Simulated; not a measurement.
Results of a calculation; reference values are marked as such.
Q: Valence configurations of the berkelium ion Bk2+ (all share [Rn]). Code: a radial shooting solver on a logarithmic mesh with Libxc functionals. Model: scalar-relativistic Kohn-Sham, PBE, spin-polarised, spherical densities, point nucleus; open shells are filled with parallel spins first (spin-orbit coupling, left out, can overturn this in heavy ions). Order these by energy: 5f7 6d1 7s1; 5f9; 5f8.5 7p0.5; 5f8 6d1; 5f8.5 6d0.5; 5f7.5 6d1.5; 5f8 7s1; 5f8 7p1.

A: From the lowest, in eV above it: 5f9 0.000; 5f8.5 6d0.5 1.454; 5f8 7s1 2.058; 5f8 6d1 3.330; 5f8.5 7p0.5 3.422; 5f7.5 6d1.5 5.656; 5f7 6d1 7s1 7.816; 5f8 7p1 7.942. NIST lists [Rn] 5f9 as the ground configuration; this level of theory agrees among the configurations tried. The energies are those of spherical high-spin densities, not of single terms.

Timing: 8 timed runs behind this needed 0.42 to 0.44 s of wall time each (median 0.42 s), on one thread (processor not recorded).
